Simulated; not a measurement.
Nudged elastic band run: C2H3BO

Input file:

```yaml
crystal:
  periodic: [false, false, false]
  atoms:
    - { symbol: O, position_ang: [-1.178823, 1.386313, -0.430091] }
    - { symbol: C, position_ang: [-0.290588, 0.83093, 0.422803] }
    - { symbol: B, position_ang: [0.410353, -0.427415, 0.209308] }
    - { symbol: C, position_ang: [1.022706, -1.585952, -0.041126] }
    - { symbol: H, position_ang: [-1.308859, 0.840768, -1.231906] }
    - { symbol: H, position_ang: [-0.179262, 1.47093, 1.294526] }
    - { symbol: H, position_ang: [1.524463, -2.515574, -0.223516] }
basis:
  gaussian: { orbitals: "6-31G" }
hamiltonian:
  xc: pbe0
  dispersion: d4
neb:
  order_check: false
  images: 5
  f_tol: 0.05
  max_iterations: 60
  initial_path: idpp
  final_atoms:
    - { symbol: O, position_ang: [-1.18958733, 1.06234519, -0.7988652] }
    - { symbol: C, position_ang: [-0.32590634, 0.63702604, 0.15425484] }
    - { symbol: B, position_ang: [0.42843004, -0.59910695, 0.05089174] }
    - { symbol: C, position_ang: [1.17849055, -1.70561265, 0.08438437] }
    - { symbol: H, position_ang: [-1.62640926, 1.91051941, -0.59416477] }
    - { symbol: H, position_ang: [-0.23212371, 1.2961739, 1.02178202] }
    - { symbol: H, position_ang: [1.76709605, -2.60134494, 0.081715] }
```

Launched with:

```bash
$ dft run input.yaml --threads 1 --pin off --max-ram 2048MiB --backend cpu --events-out ev --progress --plain --runs-dir out
```

Output, in part (warnings, iteration lines, the closing report on the highest movable image, with atoms numbered from 0):

```
NEB end point (image 0): max|allowed force component| = 1.272e-2 eV/Å (the criterion of neb.relax_end_points is 1.000e-2)
NEB end point (image 6): max|allowed force component| = 1.085e-2 eV/Å (the criterion of neb.relax_end_points is 1.000e-2)
NEB iter   1: max|band force component| = 2.127e0 eV/Å  barrier→ = 0.9004 eV  barrier← = 0.6450 eV  Δτ_max = 0.1945 Å  (186 SCF iters)
NEB iter   2: max|band force component| = 1.504e0 eV/Å  barrier→ = 0.7382 eV  barrier← = 0.4828 eV  Δτ_max = 0.1162 Å  (167 SCF iters)
NEB iter   3: max|band force component| = 4.710e-1 eV/Å  barrier→ = 0.7116 eV  barrier← = 0.4562 eV  CI = image 3  Δτ_max = 0.0192 Å  (153 SCF iters)
NEB iter   4: max|band force component| = 3.029e-1 eV/Å  barrier→ = 0.7086 eV  barrier← = 0.4532 eV  CI = image 3  Δτ_max = 0.0412 Å  (148 SCF iters)
NEB iter   5: max|band force component| = 1.454e-1 eV/Å  barrier→ = 0.7048 eV  barrier← = 0.4494 eV  CI = image 3  Δτ_max = 0.0229 Å  (145 SCF iters)
NEB iter   6: max|band force component| = 1.211e-1 eV/Å  barrier→ = 0.7040 eV  barrier← = 0.4486 eV  CI = image 3  Δτ_max = 0.0169 Å  (145 SCF iters)
NEB iter   7: max|band force component| = 4.669e-2 eV/Å  barrier→ = 0.7036 eV  barrier← = 0.4482 eV  CI = image 3  Δτ_max = 0.0000 Å  (281 SCF iters)
Total energy: -4834.29999171 eV, -177.6572478891 hartree
Atom 0 at    -0.873491     1.408270    -0.791265 Å, force     0.008384     0.006387    -0.004225 eV/Å
Atom 1 at    -0.386828     0.694973     0.281121 Å, force    -0.001466    -0.000648     0.018515 eV/Å
Atom 2 at     0.494252    -0.446613     0.166851 Å, force     0.005800    -0.004545    -0.014978 eV/Å
Atom 3 at     1.283334    -1.534720     0.134399 Å, force    -0.002857    -0.000975     0.003225 eV/Å
Atom 4 at    -1.750679     1.164253    -1.133563 Å, force    -0.009052    -0.003658    -0.003199 eV/Å
Atom 5 at    -0.670393     1.121893     1.248129 Å, force    -0.002012     0.002810    -0.000495 eV/Å
Atom 6 at     1.903794    -2.408055     0.094326 Å, force     0.001202     0.000630     0.001158 eV/Å
Dipole moment:    -0.473194    -0.022902     0.051345 e Å
```

The run converged. A vibrational analysis at the climbing image gives one clearly imaginary mode, 765i cm⁻¹: a first-order saddle point. Limits of this set-up: no polarisation functions.

Final band (atoms are numbered from 1 in the order of the input):

```tsv
image	path coordinate (Å)	energy (eV)	dihedral H5–O1–C2–B3 (°)
0	0.00	0.00	0
1	0.39	0.04	7
2	0.78	0.40	49
3	1.16	0.70	95
4	1.53	0.50	133
5	1.90	0.30	165
6	2.26	0.26	180
```

Time of the run: 51 s on 1 thread of Arm Neoverse V1, on a shared host, peak memory 0.2 GiB.
